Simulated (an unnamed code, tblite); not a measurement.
Two members of one family (Series CuX(NH3)), computed with the unnamed code in the gas phase. The two geometries come from different levels. A negative affinity means that the extra electron isn't bound at that geometry and level; within about 0.2 eV of zero the sign isn't settled. Binding counts from free atoms in the multiplicity of their measured ground term, without zero-point energy. Singlets are spin-restricted. Names give formal oxidation states. A dash marks a value that wasn't run or was left out as unsound. The structures are stationary points that may keep the symmetry of their start. Remarks come from the PBE and PBE0 runs and from stability tests at other levels; not every state was tested. A HOMO above zero means that the electron is unbound at that level and held by the basis, or that self-interaction error raises the level; the energy of removing that electron tells which.

First: Cu(NH3)(vinyl) (singlet, charge 0, PBE-D4/def2-SVP geometry).

```xyz
10

Cu   -0.3850   -0.0934   -0.3170
N    -1.0311    0.3141   -2.1362
H    -1.9126   -0.1741   -2.3547
H    -0.3525    0.0374   -2.8625
H    -1.2114    1.3210   -2.2711
C     0.2170   -0.4896    1.4096
C     1.3579   -0.0490    1.9893
H    -0.4048   -1.1538    2.0496
H     2.0721    0.6164    1.4713
H     1.6504   -0.3291    3.0216
```

```csv
level,HOMO (eV),LUMO (eV),gap (eV),vertical IE (eV),vertical EA (eV),binding per atom (eV)
PBE-D4/def2-TZVP,-4.54,-1.31,3.23,7.67,–,3.72
BLYP-D4/def2-TZVP,-4.48,-1.34,3.15,–,–,3.66
r2SCAN-D4/def2-TZVPD,-4.62,-0.98,3.64,–,-0.21,3.64
PBE0-D4/def2-TZVP,-5.59,-0.54,5.05,7.61,–,3.62
PBE0-D4/def2-TZVPD,-5.63,-0.89,4.73,–,-0.23,3.62
```

Metal–donor distances: 1 × N 1.97 Å, 1 × C 1.87 Å. The relaxed triplet lies at 2.17 eV (r2SCAN-D4/def2-TZVP) to 2.67 eV (RPA@PBE/def2-TZVP) from the singlet. Remarks: HOMO above zero (-1 doublet).

Second: Cu(NH3)(SMe) (singlet, charge 0, PBE0-D4/def2-SVP geometry).

Cartesian coordinates in Å:
```
Cu 0.355 0.666 -0.420
N 2.295 0.621 -0.706
H 2.587 -0.172 -1.280
H 2.817 0.560 0.170
H 2.620 1.464 -1.183
S -1.761 0.800 -0.156
C -2.147 -0.740 0.748
H -1.892 -1.643 0.171
H -3.232 -0.761 0.932
H -1.643 -0.795 1.725
```

Task: What does the change do? Estimate second minus first.

Result: 
| level | Δ HOMO (eV) | Δ LUMO (eV) | Δ gap (eV) | Δ vertical IE (eV) | Δ vertical EA (eV) | Δ binding per atom (eV) |
| --- | --- | --- | --- | --- | --- | --- |
| PBE-D4/def2-TZVP | 0.75 | -0.18 | -0.93 | -0.74 | – | -0.30 |
| BLYP-D4/def2-TZVP | 0.83 | -0.17 | -1.00 | – | – | -0.30 |
| r2SCAN-D4/def2-TZVPD | 0.53 | -0.20 | -0.72 | – | 0.16 | -0.27 |
| PBE0-D4/def2-TZVP | 0.68 | -0.18 | -0.86 | -0.63 | – | -0.27 |
| PBE0-D4/def2-TZVPD | 0.59 | -0.17 | -0.76 | – | 0.17 | -0.27 |

Metal–donor distances: 1 × N 1.96 Å, 1 × S 2.14 Å. Remarks: HOMO above zero (-1 doublet).

Time and hardware: 46 timed runs behind this (inputs of 10 atoms) took up to 18 s of wall time each (median 3.3 s), on 1 to 4 threads of Arm Neoverse V1 or Intel Xeon Platinum 8259CL. Of these: BLYP-D4/def2-TZVP single point in the unnamed code (3 runs), 1.6 to 3 s each on 4 threads; PBE-D4/def2-TZVP single point in the unnamed code (6 runs), 2 to 11 s each on 4 threads; PBE0-D4/def2-TZVPD single point in the unnamed code (4 runs), 3 to 11 s each on 4 threads; r2SCAN-D4/def2-TZVPD single point in the unnamed code (4 runs), 3.6 to 11 s each on 4 threads; PBE-D4/def2-SVP relaxation in the unnamed code, 10 s on 4 threads; PBE0-D4/def2-SVP relaxation in the unnamed code, 12 s on 4 threads. The times give a sense of scale, and aren't a controlled comparison. The hosts were shared, so the times are rough. The unnamed code was a development build.
